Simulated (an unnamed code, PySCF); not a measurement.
Gas-phase reaction in SMILES: Cl[Si](Cl)(Cl)N[Si](Cl)(Cl)Cl + 8 [H][H] (H2) -> 6 Cl (HCl) + N (NH3) + 2 [SiH4] (SiH4)
Geometries: B3LYP-D3(BJ)/def2-TZVP minima from the unnamed code, one conformer each, not searched for the lowest. Frequencies are from the unnamed code or PySCF.

Property: energy of full hydrogenation (enthalpy at 298 K, with B3LYP-D3(BJ) rigid-rotor harmonic-oscillator terms), in kcal/mol. Correlated levels leave the core frozen unless marked. No spin-orbit coupling. Non-relativistic. CBS marks a two-point X^-3 extrapolation of the correlation energy; Hartree-Fock from the larger set. The bracket is a focal-point correction in the basis named.

```
level                                                                             program  energy of full hydrogenation (kcal/mol)
-------------------------------------------------------------------------  --------------  ---------------------------------------
B3LYP-D3(BJ)/def2-TZVPD                                                   unnamed + dftd3                                        ?
BHLYP-D3(BJ)/def2-TZVPD                                                   unnamed + dftd3                                    140.3
LC-wPBE-D4/def2-TZVPD                                                     unnamed + dftd4                                    144.0
wB97X-V/def2-TZVPD                                                                unnamed                                        ?
B2GP-PLYP-D3(BJ)/def2-TZVPD                                               unnamed + dftd3                                    153.3
CCSD/aug-cc-pV(D+d)Z                                                              unnamed                                     98.0
RI-MP2/CBS(aug-cc-pV(T+d)Z,aug-cc-pV(Q+d)Z)+[CCSD(T)-MP2]/aug-cc-pV(T+d)Z         unnamed                                        ?
```

Q: Complete the blanks.

A: 
- B3LYP-D3(BJ)/def2-TZVPD, energy of full hydrogenation (kcal/mol): 141.8
- wB97X-V/def2-TZVPD, energy of full hydrogenation (kcal/mol): 139.4
- RI-MP2/CBS(aug-cc-pV(T+d)Z,aug-cc-pV(Q+d)Z)+[CCSD(T)-MP2]/aug-cc-pV(T+d)Z, energy of full hydrogenation (kcal/mol): 145.5
